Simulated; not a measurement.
All-electron atom: Bk87+ in [He] 2s2 2p4 3d2 (not the ground configuration). Calculated with a radial shooting solver on a logarithmic mesh with Libxc functionals: Dirac Kohn-Sham, PBEsol, spin-unpolarised, spherical densities, point nucleus; open shells fill j = l - 1/2 first.

Normalised radial functions P(r) = r R(r) (large component), r in bohr:

```
   r/bohr * 2p1/2, o 2p3/2, + 3d5/2 (the largest magnitude, 4.46, reaches the edge; | marks zero, & curves that meet)
 0.001637 +o   *
 0.002254 +o     *
 0.003079 + o      *
 0.004207 +   o        *
 0.005793 +      o         *
 0.007914 +          o           *
  0.01081 |+                o            *
  0.01489 | +                        o             *
  0.02034 |   +                                o           *
  0.02779 |       +                                      o       *
  0.03827 |              +                                    o *
  0.05228 |                       +                   *    o
  0.07142 |                            *   +  o
  0.09836 |            *     o                  +
   0.1344 |   *  o                        +
   0.1836 |&                 +
   0.2528 &     +
   0.3454 &+
```

2p1/2: eigenvalue -33834 eV, 0 radial nodes, <r> = 0.0408 bohr, 90 % of the charge inside 0.0695 bohr. 2p3/2: eigenvalue -28588 eV, 0 radial nodes, <r> = 0.0513 bohr, 90 % of the charge inside 0.0831 bohr. 3d5/2 (empty): eigenvalue -11907.9 eV, 0 radial nodes, <r> = 0.115 bohr, 90 % of the charge inside 0.174 bohr.

Timing: the run behind this took 0.05 s of wall time on one thread (processor not recorded).
